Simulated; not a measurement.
HBe, charge +1, singlet, geometry from GFN2-xTB (such geometries of metal compounds can be far from the true shape) (a state made from the parent by changing its charge), atoms displaced at random by about 0.05 Å a coordinate; HF/3-21G.

Input for the program:
Input:
```yaml
crystal:
  periodic: [false, false, false]
  atoms:
    - {symbol: Be, position_ang: [-0.00363996, 0.10369936, -0.26708740]}
    - {symbol: H, position_ang: [-0.02892006, 0.01498355, 1.13836596]}
basis:
  gaussian:
    orbitals: 3-21G.json
hamiltonian:
  xc: hf
total_charge: 1
relax: {f_tol: 0.1}
```
The basis file holds 3-21G in the JSON format of the Basis Set Exchange.

The log (banner, timings and long lists left out):

```
Functional definition: HF
159 factors; integrals over basis functions are off by at most 2.6e-4 eV
mean field evaluation 1: about -401.4265 eV, gradient 5.3e0 eV
mean field evaluation 2: about -401.4253 eV, gradient 5.3e0 eV
mean field evaluation 4: about -401.5840 eV, gradient 3.5e-1 eV
mean field evaluation 8: about -401.5859 eV, gradient 1.1e-4 eV
mean field -401.58590534 eV, -14.7580098167 hartree, gradient 6.2e-6 eV, S^2 0.000000; 0 other end points of the search recorded, 0 dependent functions left out
the calculation of the forces begins
reference -401.58590534 eV, -14.7580098167 hartree; 2, 2 occupied and 9, 9 virtual orbitals, 159 factors
relax step   1: F+E_penalty+E_count = -401.58590534 eV  Δ(F+E_penalty+E_count) = +0.000e0 eV  max|allowed force component| = 1.336e0 eV/Å  Δτ_max = 0.0000 Å  (21 SCF iters, accepted)
these checks for a lower state are left out or cut short: starts, cluster_reference, orbital_swaps, neighbouring_geometries, increment
159 factors; integrals over basis functions are off by at most 2.2e-4 eV
mean field evaluation 16: about -401.6496 eV, gradient 2.3e-5 eV
mean field -401.64955483 eV, -14.7603488920 hartree, gradient 2.3e-5 eV, S^2 0.000000; 0 other end points of the search recorded, 0 dependent functions left out
the calculation of the forces begins
reference -401.64955483 eV, -14.7603488920 hartree; 2, 2 occupied and 9, 9 virtual orbitals, 159 factors
relax step   2: F+E_penalty+E_count = -401.64955483 eV  Δ(F+E_penalty+E_count) = -6.365e-2 eV  max|allowed force component| = 2.854e-2 eV/Å  Δτ_max = 0.0439 Å  (16 SCF iters, accepted)
159 factors; integrals over basis functions are off by at most 2.2e-4 eV
mean field -401.64955483 eV, -14.7603488920 hartree, gradient 2.3e-5 eV, S^2 0.000000; 1 other end points of the search recorded, 0 dependent functions left out
the calculation of the forces begins
reference -401.64955483 eV, -14.7603488920 hartree; 2, 2 occupied and 9, 9 virtual orbitals, 159 factors
Total energy: -401.64955483 eV, -14.7603488920 hartree
Atom 0 at    -0.004428     0.100934    -0.223282 Å, force    -0.000513    -0.001802     0.028544 eV/Å
Atom 1 at    -0.028132     0.017749     1.094561 Å, force     0.000513     0.001802    -0.028544 eV/Å
Dipole moment:     0.014607     0.051259    -0.812055 e Å
```
